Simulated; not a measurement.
Reactions of BFH₄OSi, SMILES `FBO[SiH3]`.

Program: an electronic-structure code. Geometries: PBE0-D4/def2-TZVP. ΔE: electronic, gas phase. CBS: MP2 limit from def2 TZ/QZ plus the TZ coupled-cluster correction, frozen cores. This one scheme is used for every species, atoms too. Open shells (•) are unrestricted, without spin–orbit coupling. Spin–orbit coupling would lower the free atoms: a little for B, F, O, Si. Elements past krypton have def2 core potentials. For Ge, In outer-core shells are correlated without core-valence functions, so the limit isn't a true one: a few kJ/mol of doubt a bond, and 10 to 20 or more in all where bonds break to atoms. Scalar relativity is left out up to krypton. Each species was taken in one conformer, which may not be the lowest.

Q: Order these by ΔE at CCSD(T)/CBS, lowest first. (Best estimate.)
A. `FBO[SiH3]` → B• + F• + 4 H• + O• + Si•
B. `FBO[SiH3]` + `CC[Si]OC` → `CB(F)O[SiH3]` + `CO[Si]C`
C. `FBO[SiH3]` + `C[CH]([AlH2])[AlH][SiH3]` → `C[CH]([AlH2])BF` + `[SiH3][O][AlH][SiH3]`
D. `FBO[SiH3]` + `[GeH3][CH]1CO1` → `[SiH3]C1CO1` + `FB[O][GeH3]`
E. `FBO[SiH3]` + `[OH][In]([Cl])[O][SiH3]` → `[SiH3][O][In]([Cl])[O][SiH3]` + `OBF`
F. `FBO[SiH3]` → `OBF` + `[SiH2]`
G. `FBO[SiH3]` + `FCS` → `FBSCF` + `O[SiH3]`
H. `FBO[SiH3]` + `NC(O)(F)O[SiH3]` → `[SiH3]OBO[SiH3]` + `NC(O)(F)F`

A: B (-0.68 eV), C (-0.38 eV), E (-0.17 eV), H (+0.16 eV), D (+0.53 eV), G (+0.76 eV), F (+3.32 eV), A (+31.65 eV).

Largest T1 diagnostic: 0.015, for `[OH][In]([Cl])[O][SiH3]`.

Wall times of runs on species here (3 to 15 atoms): PBE0-D4/def2-TZVP relaxation (20 runs), 1.3 s to 3.7 min each on 2 to 4 threads, plus one NVIDIA H100 GPU for one of the runs; PBE0-D4/def2-TZVP vibrational analysis (14 runs), 0.9 s to 4.5 min each on 2 to 4 threads. They ran on various AMD EPYC, Arm Neoverse and Intel Xeon processors (where recorded). Some hosts and some GPUs were shared with other jobs. The program was a development build.
